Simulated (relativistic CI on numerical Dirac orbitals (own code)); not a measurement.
# Energy levels of Fr64+

Computed by Dirac-Coulomb-Breit CI, separate exchange-only KLI orbitals for each configuration, model QED (radiative potential, 1s self-energy scaled to tabulated hydrogen-like ionisation energies), unscaled Slater integrals (own radial code, finite nucleus).

CI space (outside the closed core [Ne]): 3s²3p⁶3d⁵, 3s²3p⁵3d⁶, 3s²3p⁴3d⁷, 3s3p⁶3d⁶, 3p⁶3d⁷, 3s3p⁵3d⁷, 3s²3p⁶3d⁴4s, 3s²3p⁶3d⁴4p, 3s²3p⁴3d⁶4s, 3s²3p⁵3d⁵4s, 3s²3p⁶3d⁴4f, 3s²3p⁶3d³4s², 3s3p⁶3d⁵4s. Levels of other configurations are missing.

The lowest level is 3s²3p⁶3d⁵ ²D5/2, with 28 % of that term; Hund's rules for 3s²3p⁶3d⁵ give ⁶S with J = 5/2, of which the calculation keeps J, while another term leads.

| No. | Configuration | Term | J | E (eV) | % | jj configuration (%) |
| --- | --- | --- | --- | --- | --- | --- |
| 1 | 3s²3p⁶3d⁵ | ²D | 5/2 | 0.000 | 28 | 3d5/2 (99) |
| 2 | 3s²3p⁶3d⁵ | ⁶S | 5/2 | 137.671 | 30 | 3d3/2^3 3d5/2^2 (98) |
| 3 | 3s²3p⁶3d⁵ | ⁴G | 7/2 | 151.324 | 30 | 3d3/2^3 3d5/2^2 (100) |
| 4 | 3s²3p⁶3d⁵ | ²H | 11/2 | 152.250 | 47 | 3d3/2^3 3d5/2^2 (100) |
| 5 | 3s²3p⁶3d⁵ | ⁴D | 3/2 | 154.237 | 37 | 3d3/2^3 3d5/2^2 (99) |
| 6 | 3s²3p⁶3d⁵ | ²G | 9/2 | 160.214 | 36 | 3d3/2^3 3d5/2^2 (99) |
| 7 | 3s²3p⁶3d⁵ | ²D | 5/2 | 165.562 | 40 | 3d3/2^3 3d5/2^2 (98) |
| 8 | 3s²3p⁶3d⁵ | ²F | 7/2 | 170.760 | 39 | 3d3/2^3 3d5/2^2 (99) |
| 9 | 3s²3p⁶3d⁵ | ²S | 1/2 | 172.087 | 36 | 3d3/2^3 3d5/2^2 (97) |
| 10 | 3s²3p⁶3d⁵ | ²D | 3/2 | 194.691 | 66 | 3d3/2^3 3d5/2^2 (97) |
| 11 | 3s²3p⁶3d⁵ | ⁶S | 5/2 | 287.322 | 39 | 3d3/2^2 3d5/2^3 (98) |
| 12 | 3s²3p⁶3d⁵ | ⁴G | 11/2 | 298.366 | 51 | 3d3/2^2 3d5/2^3 (100) |
| 13 | 3s²3p⁶3d⁵ | ⁴D | 7/2 | 298.629 | 52 | 3d3/2^2 3d5/2^3 (100) |
| 14 | 3s²3p⁶3d⁵ | ⁴G | 9/2 | 301.069 | 65 | 3d3/2^2 3d5/2^3 (99) |
| 15 | 3s²3p⁶3d⁵ | ²I | 13/2 | 304.067 | 100 | 3d3/2^2 3d5/2^3 (100) |
| 16 | 3s²3p⁶3d⁵ | ⁴D | 1/2 | 308.637 | 79 | 3d3/2^2 3d5/2^3 (99) |
| 17 | 3s²3p⁶3d⁵ | ⁴P | 3/2 | 309.504 | 54 | 3d3/2^2 3d5/2^3 (99) |
| 18 | 3s²3p⁶3d⁵ | ²F | 5/2 | 310.643 | 42 | 3d3/2^2 3d5/2^3 (99) |
| 19 | 3s²3p⁶3d⁵ | ²H | 9/2 | 316.719 | 53 | 3d3/2^2 3d5/2^3 (100) |
| 20 | 3s²3p⁶3d⁵ | ²G | 7/2 | 319.940 | 61 | 3d3/2^2 3d5/2^3 (100) |
| 21 | 3s²3p⁶3d⁵ | ²D | 3/2 | 322.851 | 82 | 3d3/2^2 3d5/2^3 (97) |
| 22 | 3s²3p⁶3d⁵ | ⁴F | 5/2 | 323.264 | 66 | 3d3/2^2 3d5/2^3 (99) |
| 23 | 3s²3p⁶3d⁵ | ²G | 7/2 | 331.043 | 49 | 3d3/2^2 3d5/2^3 (99) |
| 24 | 3s²3p⁶3d⁵ | ⁴P | 1/2 | 331.407 | 50 | 3d3/2^2 3d5/2^3 (95) |
| 25 | 3s²3p⁶3d⁵ | ²G | 9/2 | 342.419 | 81 | 3d3/2^2 3d5/2^3 (99) |
| 26 | 3s²3p⁶3d⁵ | ²P | 3/2 | 362.040 | 74 | 3d3/2^2 3d5/2^3 (99) |
| 27 | 3s²3p⁶3d⁵ | ²D | 5/2 | 367.689 | 82 | 3d3/2^2 3d5/2^3 (98) |
| 28 | 3s²3p⁶3d⁵ | ⁴P | 5/2 | 450.254 | 33 | 3d3/2 3d5/2^4 (99) |
| 29 | 3s²3p⁶3d⁵ | ²F | 7/2 | 461.949 | 28 | 3d3/2 3d5/2^4 (100) |
| 30 | 3s²3p⁶3d⁵ | ²H | 11/2 | 463.046 | 53 | 3d3/2 3d5/2^4 (100) |
| 31 | 3s²3p⁶3d⁵ | ⁴D | 3/2 | 465.862 | 32 | 3d3/2 3d5/2^4 (99) |
| 32 | 3s²3p⁶3d⁵ | ²G | 9/2 | 472.267 | 48 | 3d3/2 3d5/2^4 (99) |
| 33 | 3s²3p⁶3d⁵ | ²D | 5/2 | 478.218 | 55 | 3d3/2 3d5/2^4 (98) |
| 34 | 3s²3p⁶3d⁵ | ²G | 7/2 | 482.812 | 47 | 3d3/2 3d5/2^4 (99) |
| 35 | 3s²3p⁶3d⁵ | ²P | 1/2 | 490.666 | 39 | 3d3/2 3d5/2^4 (97) |
| 36 | 3s²3p⁶3d⁵ | ²D | 3/2 | 511.602 | 73 | 3d3/2 3d5/2^4 (98) |
| 37 | 3p⁵3d⁶(3F) | ⁴G° | 11/2 | 532.104 | 44 | 3p3/2^3 3d5/2^2 (98) |
| 38 | 3p⁵3d⁶(1D) | ²D° | 5/2 | 542.257 | 32 | 3p3/2^3 3d5/2^2 (98) |
| 39 | 3p⁵3d⁶(3F) | ⁴F° | 9/2 | 544.443 | 40 | 3p3/2^3 3d5/2^2 (98) |
| 40 | 3p⁵3d⁶(3P) | ⁴D° | 7/2 | 549.548 | 40 | 3p3/2^3 3d5/2^2 (98) |
| 41 | 3p⁵3d⁶(1D) | ²P° | 1/2 | 557.092 | 42 | 3p3/2^3 3d5/2^2 (98) |
| 42 | 3p⁵3d⁶(3F) | ⁴D° | 7/2 | 575.967 | 30 | 3p3/2^3 3d5/2^2 (99) |
| 43 | 3p⁵3d⁶(1S) | ²P° | 3/2 | 583.549 | 38 | 3p3/2^3 3d5/2^2 (96) |
| 44 | 3p⁵3d⁶(3F) | ²D° | 5/2 | 601.052 | 27 | 3p3/2^3 3d5/2^2 (97) |
| 45 | 3p⁵3d⁶(1S) | ²P° | 3/2 | 602.335 | 26 | 3p3/2^3 3d5/2^2 (98) |

Energies count from the lowest computed level; ° marks odd parity. Percentages are summed over parent terms; the parents shown are those of the largest component, closed shells are left out there. Filled j subshells are mostly left out of the jj labels.

The mean weight of the leading LS term, summed over parents, in these 45 levels is 49 %, and that of the leading jj configuration (from the same eigenvectors) 99 %, so jj coupling describes them better and the LS labels are nominal.

At this charge energies of transitions that change n are usually good to better than 1 %, and those within a shell (Δn = 0) to a few per cent.

LS names give the leading component of a level, which can be under half, so a name can repeat, a term be missing and a line seem to break the LS rules.

Run time: the calculation behind this took 0.99 s on one thread (processor not recorded).
